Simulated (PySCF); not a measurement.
AtN⁺ at PBE

Computed with PBE; basis At cc-pVDZ-PP with ECP60, N cc-pVDZ; scalar-relativistic core potentials; PySCF 2.14.

- state: ²Π (doublet), unpaired electrons π ↑
- bond length: 2.008 Å
- harmonic wavenumber: 649 cm⁻¹
- force constant: 3.25 mdyn/Å
- rotational constant Be: 0.3185 cm⁻¹
- anharmonicity ωexe: 6.89 cm⁻¹
- vibration–rotation constant αe: 0.00316 cm⁻¹
- bond order (Mayer): 2.21
- dipole moment (positive dipole points towards N; it is taken about the centre of mass and depends on that origin): -0.84 D

Spin–orbit coupling is left out, which matters for elements this heavy, above all for dissociation energies. The state was picked by a PBE0 search and need not be the measured ground state.
